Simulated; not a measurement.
Problem. U68+, 24 electrons, occupied as [Ar] 3d6 (the NIST ground configuration). Method: Dirac Kohn-Sham, PBE, spin-unpolarised, spherical densities, finite nucleus; open shells fill j = l - 1/2 first; Fermi nuclear charge, rms radius 5.8571 fm; computed with a radial shooting solver on a logarithmic mesh with Libxc functionals.

Spin-orbit splittings of the eigenvalues, e(l+1/2) - e(l-1/2), with zeta = 2 splitting/(2l+1) and mean radii in bohr:

shell  occ.  splitting (eV)  zeta (eV)  <r> j=l-1/2  <r> j=l+1/2
2p        6            3862       2575      0.04556      0.05564
3p        6           970.6      647.0       0.1329       0.1490
3d        6               ?          ?       0.1275       0.1323

Estimate the 3d splitting.

Solution. 204.8 eV (zeta = 81.94 eV).

The run behind this took 0.07 s of wall time on one thread (processor not recorded).
